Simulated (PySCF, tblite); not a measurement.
Compound: C3H8N2OSi2.
Cartesian coordinates in Å at the GFN2-xTB level; atoms count from 1:
```xyz
16
C3H8N2OSi2 angstrom
C      2.2304   -0.5342   -0.5950
N      1.0118   -0.6298   -0.3319
C      0.5469   -1.2278    0.8800
O     -0.5645   -0.5595    1.3485
Si    -1.2940    0.6739    0.5492
Si    -1.6864    0.2318   -1.6802
C     -0.1713    2.1786    0.6693
N      0.5485    3.0707    0.6979
H      3.0307   -0.8991    0.0544
H      2.5155   -0.0693   -1.5266
H      1.3157   -1.2443    1.6727
H      0.2615   -2.2669    0.6496
H     -2.3478    0.9034    1.5371
H     -1.6453   -1.2050   -1.9783
H     -3.0282    0.6993   -2.0581
H     -0.7310    0.8870   -2.5774
```

Jobs on this species (16 atoms, 76 electrons) with PySCF (density fitting) and tblite. Hardware of each: an Arm Neoverse V1 with one thread, on a shared host. The host was shared with other jobs, so the times are rough.

| level and settings | work | basis functions | SCF cycles | wall time |
| --- | --- | --- | --- | --- |
| PBE0/pcSseg-1 | shieldings, charges and field gradients | 190 | ? | ? |
| GFN2-xTB | L-BFGS relaxation | – | – | – |
| B3LYP/def2-SVPD | 8 singlets by full TDDFT, 3 Tamm–Dancoff triplets, polarisability, density and orbital grids written | 235 | 14 | 67 s |
| GFN2-xTB | Hessian by finite differences | – | – | – |

Q: Fill in the missing figures.

A: 
- PBE0/pcSseg-1; shieldings, charges and field gradients: 32 s, 14 SCF cycles
